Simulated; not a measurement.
Reactions of CH₇AlSSi, SMILES `[CH3][AlH][SiH2]S`.

Isolated molecules relaxed with PBE0-D4/def2-TZVP; ΔE leaves out vibrations. CBS: MP2 limit from def2 TZ/QZ plus the TZ coupled-cluster correction, frozen cores. This one scheme is used for every species. Elements past krypton have def2 core potentials. For I, In outer-core shells are correlated without core-valence functions, which leaves a few kJ/mol of doubt a bond. One conformer a species, not always the lowest.

(1) Order these by ΔE at CCSD(T)/CBS, lowest first. (Best estimate.)
A. `[CH3][AlH][SiH2]S` + HI → `[CH3][AlH][I]` + `[SiH3]S`
B. `[CH3][AlH][SiH2]S` + `CB(O)S` → `CSB(C)O` + `[AlH2][SiH2]S`
C. `[CH3][AlH][SiH2]S` + `FCCCCl` → `[CH3][AlH][CH2]CCl` + `FC[SiH2]S`
D. `[CH3][AlH][SiH2]S` → `[CH3][AlH2]` + `[SiH]S`
E. `[CH3][AlH][SiH2]S` + `NCF` → `N[SiH2]S` + `[CH3][AlH][CH2]F`
F. `[CH3][AlH][SiH2]S` + H₂ → `[SiH3]S` + `[CH3][AlH2]`
G. `[CH3][AlH][SiH2]S` + `[OH][In]([OH])[O][SiH3]` → `[AlH2][SiH2]S` + `C[O][In]([OH])[O][SiH3]`
H. `[CH3][AlH][SiH2]S` + CH₃OH → `C[O][AlH][SiH2]S` + CH₄

Largest T1 diagnostic: 0.016, for `[SiH]S`.

Answers

(1) A (-1.68 eV), H (-1.54 eV), E (-0.57 eV), F (-0.11 eV), C (+0.06 eV), B (+0.58 eV), G (+1.13 eV), D (+1.75 eV).

Wall-clock times of runs on species here: PBE0-D4/def2-TZVP vibrational analysis (17 runs), 0.15 s to 3.9 min each. They ran on 2 to 4 threads of various AMD EPYC and Arm Neoverse processors (where recorded). Some shared hosts; development build.
